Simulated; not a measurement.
A run on C$_{2}$H$_{9}$GaSi, SMILES `[SiH3]C[CH2][GaH2]` with other settings.

```yaml
crystal:
  periodic: [false, false, false]
  atoms:
    - {symbol: Si, position_ang: [0.407875, 1.444616, -0.074190]}
    - {symbol: C, position_ang: [-0.307021, 0.110652, -1.192415]}
    - {symbol: C, position_ang: [0.226385, -1.191667, -0.334837]}
    - {symbol: Ga, position_ang: [-0.409731, -1.198311, 1.324209]}
    - {symbol: H, position_ang: [-0.004485, 1.072840, 1.276697]}
    - {symbol: H, position_ang: [1.834958, 1.417211, -0.022086]}
    - {symbol: H, position_ang: [-0.204064, 2.869924, -0.143025]}
    - {symbol: H, position_ang: [-1.341780, 0.229543, -1.185620]}
    - {symbol: H, position_ang: [0.259524, 0.205974, -2.048458]}
    - {symbol: H, position_ang: [-0.251230, -2.027330, -1.112973]}
    - {symbol: H, position_ang: [1.260335, -1.505669, -0.614165]}
    - {symbol: H, position_ang: [-1.982880, -0.774303, 1.758446]}
    - {symbol: H, position_ang: [0.433575, -1.533625, 2.609038]}
basis:
  gaussian: {orbitals: "6-31G*", point_charges: [{charge: 0.50, position_ang: [6.342, -0.509, 0.125]}]}
hamiltonian: {xc: {name: revPBE0}}
scf: {lower_state_search: light}
output: {forces: true}
```

```sh
$ dft run in.yaml --threads 4 --pin off --events-out ev --progress --plain --max-ram 10444MiB
```

Shortened log:

```
Functional definition: revPBE0
1052 factors; integrals over basis functions are off by at most 7.8e-4 eV
mean field evaluation 1: about -62455.1829 eV, gradient 4.6e1 eV
mean field evaluation 2: about -62452.1774 eV, gradient 5.7e1 eV
mean field evaluation 4: about -62459.7977 eV, gradient 7.8e-1 eV
mean field evaluation 8: about -62459.9552 eV, gradient 2.0e-1 eV
mean field evaluation 16: about -62459.9553 eV, gradient 1.2e-5 eV
mean field -62459.95526698 eV, -2295.3610191834 hartree, gradient 1.2e-5 eV, S^2 0.000000; 0 other end points of the search recorded, 0 dependent functions left out
reference -62459.95531457 eV, -2295.3610209321 hartree; 33, 33 occupied and 69, 69 virtual orbitals, 1052 factors
Total energy: -62459.95531457 eV, -2295.3610209321 hartree
Atom 0 at     0.407875     1.444616    -0.074190 Å, force    -1.919848     1.569558    -0.088036 eV/Å
Atom 1 at    -0.307021     0.110652    -1.192415 Å, force     3.041674    -0.347747     4.086728 eV/Å
Atom 2 at     0.226385    -1.191667    -0.334837 Å, force    -0.481944    -1.895820    -8.553902 eV/Å
Atom 3 at    -0.409731    -1.198311     1.324209 Å, force    -2.496869     0.272683     4.783237 eV/Å
Atom 4 at    -0.004485     1.072840     1.276697 Å, force    -0.189410    -0.402392     0.932289 eV/Å
Atom 5 at     1.834958     1.417211    -0.022086 Å, force     1.351601     0.114550    -0.193462 eV/Å
Atom 6 at    -0.204064     2.869924    -0.143025 Å, force     0.654126    -0.732555    -0.242428 eV/Å
Atom 7 at    -1.341780     0.229543    -1.185620 Å, force    -1.925234    -0.260124    -0.619266 eV/Å
Atom 8 at     0.259524     0.205974    -2.048458 Å, force     0.422661    -0.150083    -2.759835 eV/Å
Atom 9 at    -0.251230    -2.027330    -1.112973 Å, force     0.487530     1.293495     2.466761 eV/Å
Atom 10 at     1.260335    -1.505669    -0.614165 Å, force    -0.138038     1.045546     0.736462 eV/Å
Atom 11 at    -1.982880    -0.774303     1.758446 Å, force     1.002823    -0.356284    -0.601557 eV/Å
Atom 12 at     0.433575    -1.533625     2.609038 Å, force     0.190173    -0.151447     0.039197 eV/Å
Dipole moment:     0.063438    -0.003454    -0.539411 e Å
```

Run time 2.2 s (4 threads of an Arm Neoverse V1 on a shared host); peak host memory 0.23 GiB.
